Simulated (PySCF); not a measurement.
## ¹⁹F chemical shifts

PySCF 2.14 calculation with NMR shieldings at PBE0/pcSseg-1/GIAO and geometry from GFN2-xTB; one averaged value for each set of equivalent atoms, non-relativistic, one computed conformer, no solvent model.

Shieldings were converted by a linear fit to measured shifts: ¹⁹F: δ = 146.13 − 0.903σ +14.6 on sp3 carbon (rms 6.0 ppm, 223 shifts, 7.0 ppm with the 5 outliers that the fit left out vs CFCl3, solution or neat liquid). A few per cent of atoms miss by over 2 rms, more outside the fitted compound classes.

Task: Give the ¹⁹F shifts of `Fc1ccccc1-n1nccn1`, `O=C(F)C(F)=C(F)F`, `COC(C)(C)C(F)(F)Cl`.

Result: 
```json
{"compound": "Fc1ccccc1-n1nccn1", "environment": "aryl fluorine", "δ (ppm)": "-114.7"}
{"compound": "[O:1]=[C:2]([F:3])[C:4]([F:5])=[C:6]([F:7])[F:8]", "environment": "F3: fluorine bonded to C", "δ (ppm)": "12.5"}
{"compound": "[O:1]=[C:2]([F:3])[C:4]([F:5])=[C:6]([F:7])[F:8]", "environment": "F7: vinylic fluorine", "δ (ppm)": "-75.1"}
{"compound": "[O:1]=[C:2]([F:3])[C:4]([F:5])=[C:6]([F:7])[F:8]", "environment": "F8: vinylic fluorine", "δ (ppm)": "-82.9"}
{"compound": "[O:1]=[C:2]([F:3])[C:4]([F:5])=[C:6]([F:7])[F:8]", "environment": "F5: vinylic fluorine", "δ (ppm)": "-191.6"}
{"compound": "COC(C)(C)C(F)(F)Cl", "environment": "fluorine of a CF2 group (×2)", "δ (ppm)": "-54.9"}
```

Task: Order these by ¹⁹F shift, lowest first.
A. CC[C@H]1CC[C@H](F)CC1
B. Fc1ccccc1-n1ccnn1
C. O=C(Cl)/C(Cl)=C/F
D. O=[S@@]1OC[C@H](CC(F)(F)F)O1
E. Fc1ncnn1-c1ccccc1
F. O=C(Cl)/C=C(/F)Cl

Result: A (-174.8 ppm, fluorine on an sp3 carbon), B (-128.5 ppm, aryl fluorine), E (-114.1 ppm, aryl fluorine), C (-89.8 ppm, vinylic fluorine), D (-68.7 ppm, fluorine of a CF3 group), F (-39.9 ppm, vinylic fluorine).

Cost: 9 timed runs behind this (PBE0/pcSseg-1 NMR shielding; inputs of 8 to 24 atoms) needed 17 s to 2.4 min of wall time each (median 45 s), on one thread of various Arm Neoverse and Intel Xeon processors (where recorded). Some hosts were shared, so the times are rough.
